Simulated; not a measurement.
Reaction (cleavage of the Si–Si bond): `O=C[SiH]([SiH3])Cl` + `OB(Cl)CF` → `FCB(Cl)O[SiH3]` + `O=C[SiH2]Cl`

Program: an electronic-structure code. Geometries: PBE0-D4/def2-TZVP. ΔE: electronic, gas phase. CCSD(T)/CBS is the MP2 limit (def2-TZVPP, def2-QZVPP) plus CCSD(T) − MP2 in def2-TZVPP, frozen cores. Functionals use def2-TZVPP. B3LYP here is the variant with VWN-RPA as its local correlation; programs differ in this. Each species was taken in one conformer, which may not be the lowest.

```tsv
level	ΔE (kJ/mol)
B3LYP-D4	-92.8
ωB97X-V	-91.9
ωB97M-V	-96.1
r2SCAN	-85.7
CCSD(T)/def2-TZVPP	-95.0
HF/def2-QZVPP	-124.4
SCS-MP2/def2-QZVPP	-108.1
CCSD/CBS(def2)	-99.3
```

(1) What does CCSD(T)/CBS give? (An estimate is asked.)

Largest T1 diagnostic among the species: 0.014.

Answers

(1) Computed: -95.5 kJ/mol. The listed levels differ from it by 2.7, 3.6, -0.6, 9.8, 0.5, -28.9, -12.6, -3.8 kJ/mol.

In def2-TZVPP, CCSD(T) changes the Hartree–Fock value by +27.1 kJ/mol (the triples alone add +3.7 kJ/mol) and MP2 changes it by +20.1 kJ/mol. From PBE to PBE0 (25 % exact exchange), in def2-TZVPP and without D4, ΔE moves by −8.8 kJ/mol.

CCSD(T)/CBS has its own doubt, a few kJ/mol and more with outer-core shells, so smaller differences from it don't rank the levels.

Wall times of runs on species here (7 to 11 atoms): PBE0-D4/def2-TZVPP single point (4 runs), 2.4 to 3.2 s each; CCSD(T)/def2-TZVPP single point (4 runs), 47 s to 3.9 min each. They ran on 2 to 4 threads of Arm Neoverse V2. The hosts were shared, so the times are rough. The program was a development build.
